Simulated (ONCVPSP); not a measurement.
## Pseudopotential generation for plutonium: ONCV, PBE, scalar-relativistic.

plutonium, optimised norm-conserving Vanderbilt (ONCV), made with ONCVPSP 4.0.1 (PBE, scalar-relativistic). Core [Xe] 4f14 5d10 6s2, reference 5f6 6p6 7s2. Waves: 7s: rc 3.80 bohr, ncon 4, nbas 8, qcut 2 1/bohr, 1 projector; 6p: rc 1.75 bohr, ncon 4, nbas 7, qcut 5.1 1/bohr, 3 projectors, debl 2.1 Ha; d scattering state at 0.09 Ha: rc 3.10 bohr, ncon 5, nbas 9, qcut 3.3 1/bohr, 2 projectors, debl 0.7 Ha; 5f: rc 1.20 bohr, ncon 4, nbas 7, qcut 8.4 1/bohr, 1 projector. Local part: polynomial inside 1.10 bohr (lpopt 3, dvloc0 2 Ha). Core correction: polynomial model core, fcfact 0.5.

In the d channel the program set the typed energies aside and used 0.050, 0.750 Ha.

Q: Does the generator finish with these settings?

A: Yes, a potential is produced and its reference levels are reproduced.

Q: Estimate the cutoffs (Ha) at which the residual kinetic energy of the hardest occupied pseudo-wave falls to 1 and 0.1 mHa per electron.

A: 131 Ha and 151 Ha.

Q: Does the potential have ghost states?

A: Ghosts flagged at negative energy: s at -297.0 eV, s at -51.7 eV; GHOST(+) flagged for d at 96.2 eV, p at 144.3 eV. A true bound ghost makes a file unfit for plane-wave use.

Q: Which valence shell sets the plane-wave cutoff?

A: 5f: 131 Ha for 1 mHa per electron, against 19 Ha for 6p.

Its largest configuration-test error is -52 meV (5f6 6p6 7s0). 1 of 4 tests not solved or not reliable.

The ONCVPSP run behind this took 5.1 s (wall time) on one thread (processor not recorded).
